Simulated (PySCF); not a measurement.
Members of one series of related molecules.

All values: wB97X-D/def2-SVPD (PySCF) at GFN2-xTB geometries, gas phase, one conformer each. Core orbitals are frozen in the response; Δα² is half the sum of the squared differences of the principal polarisabilities.

**Question.** Rank by HOMO energy, highest first.
A. `C([Si@@](P)(CC)[SiH3])#C`
B. `C#C[Si@]1([SiH3])CCN1`
C. `C#C[Si@@]1(N)CC[SiH2]1`
D. `C#C[Si@@](N)([SiH3])CC`
E. `C#C[Si@@H]([SiH3])CC`

**Answer.** B (-8.52 eV), C (-8.73 eV), A (-9.00 eV), D (-9.42 eV), E (-9.59 eV).

**Question.** Rank by HOMO–LUMO gap, lowest first.
A. `C#C[Si@@]1(N)CC[SiH2]1`
B. `C#C[Si@@](C)(N)CC`
C. `C#C[Si@@](N)([SiH3])CC`
D. `C#C[Si@@](C)(N)[SiH3]`
E. `C#C[Si@]1([SiH3])CCN1`
F. `C#C[Si@@H]([SiH3])CC`

**Answer.** E (9.41 eV), A (9.80 eV), D (10.26 eV), C (10.66 eV), F (11.05 eV), B (11.27 eV).

All values together:

```tsv
SMILES	change	formula	μ (D)	HOMO (eV)	LUMO (eV)	α (Å³)	Δα (Å³)	electrons	α per electron (Å³)
C#C[Si@@](N)([SiH3])CC	parent	C4H11NSi2	1.15	-9.42	1.24	16.11	2.77	70	0.230
C#C[Si@@H]([SiH3])CC	terminal N group replaced by H	C4H10Si2	0.68	-9.59	1.46	15.26	4.81	62	0.246
C#C[Si@](N)([SiH3])C=C	C-C bond made double	C4H9NSi2	1.06	-9.48	1.24	16.08	2.08	68	0.236
C#C[Si@]1([SiH3])CCN1	ring closed by a new C-N bond	C4H9NSi2	0.79	-8.52	0.88	15.79	4.58	68	0.232
C#C[Si@@]([SiH3])(P)CC	N replaced by P	C4H11PSi2	0.89	-9.00	1.12	19.27	2.98	78	0.247
C#C[Si@@]1(N)CC[SiH2]1	ring closed by a new C-Si bond	C4H9NSi2	1.23	-8.73	1.07	15.73	4.51	68	0.231
C#C[Si@@](C)(N)CC	Si replaced by C	C5H11NSi	0.62	-9.34	1.93	13.46	2.76	62	0.217
C#C[Si@@](C)(N)[SiH3]	terminal C group replaced by H	C3H9NSi2	0.81	-8.96	1.30	14.58	3.37	62	0.235
```

Conformers: `[CH:1]#[C:2][Si@@:3]([NH2:4])([SiH3:5])[CH2:6][CH3:7]` with C2–Si3–N4–H -66° and 72°, C2–Si3–C6–C7 -62°; `[CH:1]#[C:2][Si@@H:3]([SiH3:4])[CH2:5][CH3:6]` with C2–Si3–C5–C6 179°; `[CH:1]#[C:2][Si@:3]([NH2:4])([SiH3:5])[CH:6]=[CH2:7]` with C2–Si3–N4–H 65° and -73°, C2–Si3–C6–C7 73°; `[CH:1]#[C:2][Si@@:3]([SiH3:4])([PH2:5])[CH2:6][CH3:7]` with C2–Si3–P5–H -65° and 27°, C2–Si3–C6–C7 -176°; `[CH:1]#[C:2][Si@@:3]1([NH2:4])[CH2:5][CH2:6][SiH2:7]1` with C2–Si3–N4–H 36° and 178°, C2–Si3–C5–C6 112°, Si3–C5–C6–Si7 11°, C5–C6–Si7–Si3 -9°, C2–Si3–Si7–C6 -101°; `[CH:1]#[C:2][Si@@:3]([CH3:4])([NH2:5])[CH2:6][CH3:7]` with C2–Si3–N5–H -69° and 69°, C2–Si3–C6–C7 61°; `[CH:1]#[C:2][Si@@:3]([CH3:4])([NH2:5])[SiH3:6]` with C2–Si3–N5–H 58° and -162°.

**Question.** Give the shifts from the parent, `C#C[Si@@](N)([SiH3])CC`.

**Answer.** 
```csv
SMILES,change in μ (D),change in HOMO (eV),change in LUMO (eV),change in mean α (Å³)
C#C[Si@@H]([SiH3])CC,-0.47,-0.17,+0.22,-0.85
C#C[Si@](N)([SiH3])C=C,-0.09,-0.06,0.00,-0.03
C#C[Si@]1([SiH3])CCN1,-0.36,+0.90,-0.36,-0.32
C#C[Si@@]([SiH3])(P)CC,-0.26,+0.42,-0.12,+3.16
C#C[Si@@]1(N)CC[SiH2]1,+0.08,+0.69,-0.17,-0.38
C#C[Si@@](C)(N)CC,-0.53,+0.08,+0.69,-2.65
C#C[Si@@](C)(N)[SiH3],-0.34,+0.46,+0.06,-1.53
```

**Question.** How closely does the mean polarisability follow the number of electrons in this set?

**Answer.** The correlation coefficient is 0.94; α per electron runs from 0.217 to 0.247 Å³.

Run times: 8 timed runs behind this (TDDFT wB97X-D/def2-SVPD; inputs of 15 to 18 atoms) needed 69 s to 2 min of wall time each (median 87 s), on one thread of Arm Neoverse N1. The hosts were shared, so the times are rough.
